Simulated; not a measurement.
Reactions of Cl2H2OSn, SMILES `[OH][SnH]([Cl])[Cl]`.

Isolated molecules relaxed with PBE0-D4/def2-TZVP; ΔE leaves out vibrations. CCSD(T)/CBS is the MP2 limit (def2-TZVPP, def2-QZVPP) plus CCSD(T) − MP2 in def2-TZVPP, frozen cores. This one scheme is used for every species, atoms too. Functionals use def2-TZVPP. No spin–orbit coupling; open shells (•) take unrestricted orbitals. Spin–orbit coupling would lower the free atoms: a little for Cl. Elements past krypton have def2 core potentials. For Sn outer-core shells are correlated without core-valence functions, so the limit isn't a true one: a few kJ/mol of doubt a bond, and 10 to 20 or more in all where bonds break to atoms. Each species was taken in one conformer, which may not be the lowest.

```json
{"reaction": "`[OH][SnH]([Cl])[Cl]` + `N=C(S)CO` → `[OH][Sn]([OH])([Cl])[Cl]` + `CC(=N)S`", "PBE-D4 (kJ/mol)": "-95", "MP2/CBS(def2) (kJ/mol)": "-117", "CCSD(T)/CBS(def2) (kJ/mol)": "-109"}
{"reaction": "`[OH][SnH]([Cl])[Cl]` → Cl• + `[OH][SnH][Cl]`•", "PBE-D4 (kJ/mol)": "370", "MP2/CBS(def2) (kJ/mol)": "415", "CCSD(T)/CBS(def2) (kJ/mol)": "393"}
{"reaction": "`[OH][SnH]([Cl])[Cl]` + H₂ → `[OH][SnH2][Cl]` + HCl", "PBE-D4 (kJ/mol)": "74", "MP2/CBS(def2) (kJ/mol)": "85", "CCSD(T)/CBS(def2) (kJ/mol)": "76"}
{"reaction": "`[OH][SnH]([Cl])[Cl]` + CH₃OH → `C[O][SnH]([OH])[Cl]` + HCl", "PBE-D4 (kJ/mol)": "67", "MP2/CBS(def2) (kJ/mol)": "64", "CCSD(T)/CBS(def2) (kJ/mol)": "63"}
```

Largest T1 diagnostic: 0.017, for `[OH][SnH][Cl]`•.

Wall-clock times of runs on species here (2 to 10 atoms): PBE-D4/def2-TZVPP single point (10 runs), 0.1 to 5.5 s each; PBE0-D4/def2-TZVP vibrational analysis (7 runs), 0.15 to 80 s each. They ran on 2 to 4 threads of various AMD EPYC, Arm Neoverse and Intel Xeon processors (where recorded). Some hosts were shared, and the program was a development build.
